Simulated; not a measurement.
Reaction (substitution at a C–Si bond): `C[Si@@H](Cl)S[Si@@H](F)Cl` + `C[NH][GeH]([OH])[Cl]` → `C[NH][GeH]([Cl])[O]C` + `F[SiH](Cl)S[SiH2]Cl`

Isolated molecules relaxed with PBE0-D4/def2-TZVP; ΔE leaves out vibrations. CBS: MP2 limit from def2 TZ/QZ plus the TZ coupled-cluster correction, frozen cores. Functionals use def2-TZVPP. B3LYP here is the variant with VWN-RPA as its local correlation; programs differ in this. For Ge outer-core shells are correlated without core-valence functions, which leaves a few kJ/mol of doubt a bond. Scalar relativity is left out up to krypton. Each species was taken in one conformer, which may not be the lowest.

`C[Si@@H](Cl)S[Si@@H](F)Cl`:

Cartesian coordinates in Å:
```
C 1.105 0.428 1.518
Si -0.684 0.435 1.047
Cl -1.085 2.145 -0.028
S -1.245 -1.300 -0.084
Si -0.419 -0.808 -1.962
F 1.082 -0.303 -1.796
Cl -0.405 -2.512 -3.071
H 1.334 1.306 2.127
H 1.735 0.440 0.628
H 1.332 -0.472 2.096
H -1.589 0.410 2.216
H -1.160 0.231 -2.689
```

`C[NH][GeH]([OH])[Cl]`:

Cartesian coordinates in Å:
```
C 1.533 -0.068 -0.028
N 0.354 0.177 0.787
Ge -1.278 0.306 0.010
O -1.652 -1.254 -0.732
Cl -1.328 1.644 -1.675
H 1.886 0.818 -0.569
H 1.309 -0.838 -0.769
H 2.349 -0.442 0.595
H 0.517 0.864 1.509
H -2.315 0.771 1.037
H -1.376 -1.978 -0.163
```

`C[NH][GeH]([Cl])[O]C`:

Cartesian coordinates in Å:
```
C 1.678 1.575 -0.256
N 0.487 0.926 0.257
Ge -0.754 0.151 -0.815
Cl 0.372 -1.058 -2.199
O -1.779 -0.853 0.202
C -1.206 -1.883 0.983
H 1.503 2.581 -0.660
H 2.431 1.653 0.533
H 2.109 0.965 -1.052
H 0.079 1.411 1.044
H -1.718 1.021 -1.628
H -0.884 -2.722 0.357
H -1.972 -2.238 1.675
H -0.345 -1.530 1.560
```

`F[SiH](Cl)S[SiH2]Cl`:

Cartesian coordinates in Å:
```
F -1.229 -0.636 -1.436
Si -0.359 -1.536 -0.456
Cl -1.550 -2.033 1.112
S 1.378 -0.489 0.138
Si 0.631 1.506 0.304
Cl -0.727 1.704 1.820
H 0.052 -2.763 -1.157
H -0.023 1.933 -0.947
H 1.827 2.314 0.621
```

(1) Is it downhill or uphill in electronic energy at CCSD(T)/CBS, and by how much? (Best estimate.)

(2) What do these levels give: r2SCAN-D4, PBE0-D4, B3LYP-D4, ωB97X-V, PBE0, B3LYP, HF/def2-TZVPP, MP2/def2-TZVPP, SCS-MP2/def2-TZVPP, CCSD/def2-TZVPP, HF/def2-QZVPP, MP2/def2-QZVPP? (An estimate is asked.)

Largest T1 diagnostic among the species: 0.011.

Answers

(1) The calculation gave: Uphill: ΔE = +116.3 kJ/mol.

(2) The program gave: r2SCAN-D4 117.3, PBE0-D4 115.5, B3LYP-D4 108.0, ωB97X-V 109.6, PBE0 114.6, B3LYP 106.2, HF/def2-TZVPP 99.5, MP2/def2-TZVPP 120.2, SCS-MP2/def2-TZVPP 111.5, CCSD/def2-TZVPP 111.4, HF/def2-QZVPP 99.3, MP2/def2-QZVPP 122.3 kJ/mol.

In def2-TZVPP, CCSD(T) changes the Hartree–Fock value by +13.0 kJ/mol (the triples alone add +1.2 kJ/mol) and MP2 changes it by +20.6 kJ/mol.

Wall times of runs on species here (9 to 14 atoms): B3LYP-D4/def2-TZVPP single point (4 runs), 2.5 to 10 s each on 2 threads, plus one NVIDIA H100 GPU for 3 of the runs; PBE0-D4/def2-TZVPP single point (4 runs), 2.1 to 6.5 s each on 2 threads, plus one NVIDIA H100 GPU for 3 of the runs; r2SCAN-D4/def2-TZVPP single point (4 runs), 2.4 to 8.5 s each on 2 threads, plus one NVIDIA H100 GPU for 3 of the runs; wB97X-V/def2-TZVPP single point (4 runs), 2.8 to 14 s each on 2 threads, plus one NVIDIA H100 GPU for 3 of the runs; CCSD(T)/def2-TZVPP single point (4 runs), 6.5 to 11 s each on one NVIDIA H100 GPU, with 2 threads; PBE0-D4/def2-TZVP relaxation (4 runs), 14 to 25 s each on one NVIDIA H100 GPU, with 2 threads. The processor was AMD EPYC 7R13. The hosts and some GPUs were shared, and the program was a development build.
